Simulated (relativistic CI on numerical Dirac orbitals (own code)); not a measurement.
## Inner-shell lines of Ru10+

Computed by Dirac-Coulomb-Breit CI, separate exchange-only KLI orbitals for each configuration, a model potential for QED, valence Slater integrals scaled by 0.85 (own radial code, finite nucleus).

Configurations in the expansion (outside the closed core 1s2 2s2 3s2 3p6 3d10): 2p⁶4s²4p⁴, 2p⁵4s²4p⁴4d, 2p⁵4s²4p⁴5s, 2p⁵4s²4p⁴5d, 2p⁶4s4p⁵, 2p⁵4s4p⁵4d, 2p⁵4s4p⁵5d. Levels of other configurations are missing.

The table holds the strongest lines. The upper levels have an inner-shell vacancy. Auger decay, open to those above the ionisation limit, is not computed, and radiative decays to configurations outside the model are missing too. Absolute energies can be off by a few tenths of a per cent, so close lines can change order. LS names give the leading component, which can be well under half, for lower levels too. Brackets number the levels in order of energy.

| E (eV) | Upper | Lower | A (s⁻¹) | gA (s⁻¹) |
| --- | --- | --- | --- | --- |
| 2874.4 | 2p⁵4s²4p⁴4d ³P°2 [25] | 2p⁶4s²4p⁴ ³P2 [1] | 8.51e+12 | 4.25e+13 |
| 2875.3 | 2p⁵4s²4p⁴4d ³D°3 [28] | 2p⁶4s²4p⁴ ³P2 [1] | 3.94e+12 | 2.76e+13 |
| 2876.2 | 2p⁵4s4p⁵4d ³D3 [134] | 2p⁶4s4p⁵ ³P°2 [6] | 8.53e+12 | 5.97e+13 |
| 2876.7 | 2p⁵4s4p⁵4d ³G3 [136] | 2p⁶4s4p⁵ ³P°2 [6] | 3.60e+12 | 2.52e+13 |
| 2876.8 | 2p⁵4s²4p⁴4d ³D°3 [40] | 2p⁶4s²4p⁴ ³P2 [1] | 1.07e+13 | 7.51e+13 |
| 2877.4 | 2p⁵4s²4p⁴4d ³D°2 [73] | 2p⁶4s²4p⁴ ³P1 [3] | 1.60e+13 | 8.00e+13 |
| 2877.4 | 2p⁵4s²4p⁴4d ¹F°3 [83] | 2p⁶4s²4p⁴ ¹D2 [4] | 1.67e+13 | 1.17e+14 |
| 2877.9 | 2p⁵4s²4p⁴4d ³D°1 [70] | 2p⁶4s²4p⁴ ³P0 [2] | 1.02e+13 | 3.06e+13 |
| 2878.1 | 2p⁵4s²4p⁴4d ³P°1 [77] | 2p⁶4s²4p⁴ ³P1 [3] | 1.31e+13 | 3.94e+13 |
| 2878.3 | 2p⁵4s4p⁵4d ³P2 [142] | 2p⁶4s4p⁵ ³P°2 [6] | 4.63e+12 | 2.32e+13 |
| 2878.3 | 2p⁵4s²4p⁴4d ¹P°1 [98] | 2p⁶4s²4p⁴ ¹S0 [5] | 2.05e+13 | 6.14e+13 |
| 2878.5 | 2p⁵4s²4p⁴4d ³P°2 [53] | 2p⁶4s²4p⁴ ³P2 [1] | 4.78e+12 | 2.39e+13 |
| 2878.8 | 2p⁵4s²4p⁴4d ³G°3 [56] | 2p⁶4s²4p⁴ ³P2 [1] | 3.82e+12 | 2.67e+13 |
| 2879.1 | 2p⁵4s²4p⁴4d ¹D°2 [88] | 2p⁶4s²4p⁴ ¹D2 [4] | 1.52e+13 | 7.58e+13 |
| 2879.1 | 2p⁵4s²4p⁴4d ¹F°3 [89] | 2p⁶4s²4p⁴ ¹D2 [4] | 3.42e+12 | 2.40e+13 |
| 2880.3 | 2p⁵4s4p⁵4d ³D3 [155] | 2p⁶4s4p⁵ ³P°2 [6] | 4.46e+12 | 3.12e+13 |
| 2880.7 | 2p⁵4s4p⁵4d ³D2 [157] | 2p⁶4s4p⁵ ³P°2 [6] | 1.08e+13 | 5.40e+13 |
| 2881.4 | 2p⁵4s4p⁵4d ³P1 [161] | 2p⁶4s4p⁵ ³P°2 [6] | 8.20e+12 | 2.46e+13 |
| 2957.2 | 2p⁵4s²4p⁴5d ³D°3 [243] | 2p⁶4s²4p⁴ ³P2 [1] | 5.35e+12 | 3.75e+13 |
| 2957.4 | 2p⁵4s²4p⁴5d ³P°2 [244] | 2p⁶4s²4p⁴ ³P2 [1] | 6.29e+12 | 3.14e+13 |
| 2957.5 | 2p⁵4s²4p⁴5d ³P°1 [245] | 2p⁶4s²4p⁴ ³P2 [1] | 8.11e+12 | 2.43e+13 |
| 2958.0 | 2p⁵4s²4p⁴5d ³D°2 [280] | 2p⁶4s²4p⁴ ³P1 [3] | 4.99e+12 | 2.50e+13 |
| 2958.3 | 2p⁵4s4p⁵5d ³D3 [339] | 2p⁶4s4p⁵ ³P°2 [6] | 3.19e+12 | 2.24e+13 |
| 2958.9 | 2p⁵4s²4p⁴5d ¹P°1 [323] | 2p⁶4s²4p⁴ ¹S0 [5] | 8.34e+12 | 2.50e+13 |
| 2958.9 | 2p⁵4s²4p⁴5d ¹F°3 [311] | 2p⁶4s²4p⁴ ¹D2 [4] | 3.28e+12 | 2.30e+13 |
| 3002.6 | 2p⁵4s4p⁵4d ⁵P1 [467] | 2p⁶4s4p⁵ ³P°2 [6] | 9.37e+12 | 2.81e+13 |
| 3002.7 | 2p⁵4s²4p⁴4d ³P°2 [392] | 2p⁶4s²4p⁴ ³P2 [1] | 9.20e+12 | 4.60e+13 |
| 3003.1 | 2p⁵4s²4p⁴4d ³P°1 [393] | 2p⁶4s²4p⁴ ³P2 [1] | 7.68e+12 | 2.30e+13 |
| 3004.3 | 2p⁵4s²4p⁴4d ³D°1 [453] | 2p⁶4s²4p⁴ ¹S0 [5] | 7.39e+12 | 2.22e+13 |
| 3004.6 | 2p⁵4s4p⁵4d ³F3 [474] | 2p⁶4s4p⁵ ³P°2 [6] | 5.54e+12 | 3.88e+13 |
| 3005.1 | 2p⁵4s²4p⁴4d ¹F°3 [445] | 2p⁶4s²4p⁴ ¹D2 [4] | 1.27e+13 | 8.92e+13 |
| 3005.3 | 2p⁵4s²4p⁴4d ⁵F°3 [398] | 2p⁶4s²4p⁴ ³P2 [1] | 8.72e+12 | 6.11e+13 |
| 3005.6 | 2p⁵4s4p⁵4d ³D2 [476] | 2p⁶4s4p⁵ ³P°2 [6] | 6.54e+12 | 3.27e+13 |
| 3006.2 | 2p⁵4s²4p⁴4d ³F°2 [447] | 2p⁶4s²4p⁴ ¹D2 [4] | 5.28e+12 | 2.64e+13 |
| 3009.6 | 2p⁵4s4p⁵4d ³D3 [487] | 2p⁶4s4p⁵ ³P°2 [6] | 3.85e+12 | 2.70e+13 |

Time and hardware: the calculation behind this needed 1.3 s of wall time on one thread (processor not recorded).
